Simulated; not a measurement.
**Ligand exchange: Si(CH3)3(NH2) + GaH2(NH2) → Si(CH3)2(NH2)2 + GaH2(CH3)**

Gas-phase species: Si(CH3)3(NH2), singlet; GaH2(NH2), singlet; Si(CH3)2(NH2)2, singlet; GaH2(CH3), singlet. The partners trade CH3 for NH2: Si–CH3 and Ga–NH2 bonds give way to Si–NH2 and Ga–CH3.

Shapes, held fixed at every level: PBE0-D4/def2-TZVP. Flexible molecules stand in one conformer, not always the lowest. Programs: an electronic-structure code. Electronic energies: no zero-point or thermal term.

(1) Estimate ΔE of this reaction.

Results:

(1) The highest level, CCSD(T)/def2-TZVPP, gives ΔE = +4.5 kJ/mol; the levels span -0.4 to +19.5. They disagree on the sign: 6 of 7 are positive. The column of differences is taken from that level and isn't an error. No measured value is set beside it here. Relativity is left out for Ga. Outer-core shells of Ga are correlated, in sets that cover them unevenly. Core time is wall time times threads, on shared x86 and Arm servers, and rough.

```json
{"level": "PBE-D4/def2-TZVPP", "kind": "GGA", "ΔE (kJ/mol)": "+7.3", "less CCSD(T)/def2-TZVPP": "+2.8", "core time (sum over the molecules)": "28 s"}
{"level": "BHLYP-D4/def2-TZVPP", "kind": "global hybrid", "ΔE (kJ/mol)": "-0.4", "less CCSD(T)/def2-TZVPP": "-4.9", "core time (sum over the molecules)": "35 s"}
{"level": "PBE0-D4/def2-TZVPP", "kind": "global hybrid", "ΔE (kJ/mol)": "+3.3", "less CCSD(T)/def2-TZVPP": "-1.2", "core time (sum over the molecules)": "32 s"}
{"level": "r2SCAN0-D4/def2-TZVPP", "kind": "global hybrid", "ΔE (kJ/mol)": "+2.0", "less CCSD(T)/def2-TZVPP": "-2.5", "core time (sum over the molecules)": "52 s"}
{"level": "wB97X-V/def2-TZVPP", "kind": "range-separated hybrid", "ΔE (kJ/mol)": "+3.8", "less CCSD(T)/def2-TZVPP": "-0.7", "core time (sum over the molecules)": "83 s"}
{"level": "CCSD(T)/def2-SVP", "kind": "coupled cluster or CI", "ΔE (kJ/mol)": "+19.5", "less CCSD(T)/def2-TZVPP": "+15.0", "core time (sum over the molecules)": "–"}
{"level": "CCSD(T)/def2-TZVPP", "kind": "coupled cluster or CI", "ΔE (kJ/mol)": "+4.5", "less CCSD(T)/def2-TZVPP": "0.0", "core time (sum over the molecules)": "–"}
```

Run times: 31 timed runs behind this (inputs of 6 to 16 atoms) needed 0.4 s to 3.9 min of wall time each (median 2.5 s), on 2 to 8 threads of various AMD EPYC, Arm Neoverse and Intel Xeon processors (where recorded). Among them: PBE-D4/def2-TZVPP single point (4 runs), 0.4 to 1.9 s each on 2 to 8 threads; BHLYP-D4/def2-TZVPP single point (4 runs), 0.45 to 2.5 s each on 2 to 8 threads; wB97X-V/def2-TZVPP single point (4 runs), 1 to 6 s each on 2 to 8 threads; PBE0-D4/def2-TZVP vibrational analysis (3 runs), 11 s to 2.5 min each on 4 to 8 threads. The times give a sense of scale, and aren't a controlled comparison. Some hosts were shared with other jobs. The program was a development build.
